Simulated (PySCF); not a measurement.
Au(CO)F, CAuFO (singlet state).
Cartesian coordinates in Å at the PBE0-D3(BJ)/def2-SVP level; atoms count from 1:
```xyz
4
CAuFO angstrom
Au     0.0400   -0.0219   -0.7425
C     -0.0091   -0.0222    1.1167
O     -0.0380   -0.0243    2.2492
F      0.0903   -0.0221   -2.6539
```

Computed, not measured: PBE0-D3(BJ)/def2-SVP geometry optimisation, gas phase, def2 core potentials past Kr (PySCF 2.14.0).

(1) Which atoms are bound to Au1, and at what distances?

(2) What is the shape at Au1?

(3) What are the other bond lengths?

(4) Give some angles away from the centre.

(5) What are the rotational constants (commonest isotopes, rigid rotor)?

Results:

(1) 2 atoms: C2 1.860 Å, F4 1.912 Å. The nearest atom not counted as bound is O3, at 2.99 Å.

(2) Linear: angle 180.0°.

(3) C2–O3 1.133 Å.

(4) Au1–C2–O3 179.9°.

(5) B = 2025 MHz (linear).

Point group: C∞v (every atom within 0.08 Å of its image). Charge 0, singlet. Not checked by PBE0-D3(BJ)/def2-SVP frequencies.

Time and hardware: the PBE0-D3(BJ)/def2-SVP geometry optimisation behind this (4 atoms in its input) took 9.2 s (wall time) on one thread of Intel Xeon Platinum 8375C, with a peak memory of 0.3 GiB. The host was shared with other jobs.
